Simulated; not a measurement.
Q: Hs4+, configuration [Rn] 5f14 6d4. All-electron calculation, scalar-relativistic Kohn-Sham, PBE, spin-unpolarised, spherical densities, finite nucleus; Fermi nuclear charge, rms radius 5.97 fm (estimated from 0.836 A^(1/3) + 0.57 fm). Program: a radial shooting solver on a logarithmic mesh with Libxc functionals. Some entries of the table are withheld. Estimate them.

orbital  occ.  eigenvalue (eV)  <1/r> (bohr^-1)  r(max) (bohr)
1s          2        -174168.3            170.6       0.005804
2s          2        -34860.39            40.31        0.03683
2p          6              (1)            29.84        0.03347
3s          2        -9273.102            14.50         0.1060
3p          6        -7128.993            11.65         0.1133
3d         10        -5722.469            10.56        0.09360
4s          2              (2)            6.352         0.2348
4p          6        -1923.669            5.268         0.2598
4d         10        -1387.845            4.727         0.2623
4f         14              (3)              (4)         0.2220
5s          2        -681.1259            2.989         0.4707
5p          6        -452.6852            2.477         0.5347
5d         10        -261.4607              (5)         0.5903
6s          2        -147.5535            1.323            (6)
6p          6         -89.4442            1.024          1.156
5f         14         -86.0405            1.632         0.6692
6d          4         -44.2468           0.7219          1.514

A: 
(1) 2p eigenvalue (eV): -26871.46
(2) 4s eigenvalue (eV): -2618.692
(3) 4f eigenvalue (eV): -875.1156
(4) 4f <1/r> (bohr^-1): 4.376
(5) 5d <1/r> (bohr^-1): 2.104
(6) 6s r(max) (bohr): 0.9522

Cost: the run behind this took 0.2 s of wall time on one thread (processor not recorded).
